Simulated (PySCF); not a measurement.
A species of formula C3H9Cl3Si2 has this rotational fingerprint, computed with PBE0/pcSseg-1 in PySCF (dipole) on a GFN2-xTB geometry, gas phase:

* Rotational constants: A = 943.9, B = 610.6, C = 610.5 MHz
* Dipole components: |μa| = 3.34 D, |μb| = 0.00 D, |μc| = 0.00 D
* Inertial defect: -535.27 u·Å²
* κ: -1.00

Question: Which structure is it? (One computed conformer of each.)
A. `[CH3:1][Si:2]([CH3:3])([Cl:4])[Si:5]([CH3:6])([Cl:7])[Cl:8]` with C1–Si2–Si5–C6 91°
B. `C[Si](C)(C)[Si](Cl)(Cl)Cl`

Answer: B. It is C[Si](C)(C)[Si](Cl)(Cl)Cl, a prolate symmetric top, point group C3v. The candidates at the same level (rigid rotor, commonest isotopes):

```csv
SMILES,A (MHz),B (MHz),C (MHz),μa (D),μb (D),μc (D),Δ (u·Å²),point group,rotor
C[Si](C)(Cl)[Si](C)(Cl)Cl,1040,581.7,533.9,1.01,0.96,0.05,-408.24,C1,asymmetric top
C[Si](C)(C)[Si](Cl)(Cl)Cl,943.9,610.6,610.5,3.34,0.00,0.00,-535.27,C3v,prolate symmetric top
```

`C[Si](C)(Cl)[Si](C)(Cl)Cl` has C 13 % too low. In the right answer the symmetry axis of this C3v structure is a, so μb and μc vanish by symmetry. No structure here is proved a minimum.

Cost: of two timed runs behind this (PBE0/pcSseg-1 NMR shielding; inputs of 17 atoms), the shorter took 32 s of wall time and the longer 43 s, on one thread (processor not recorded).
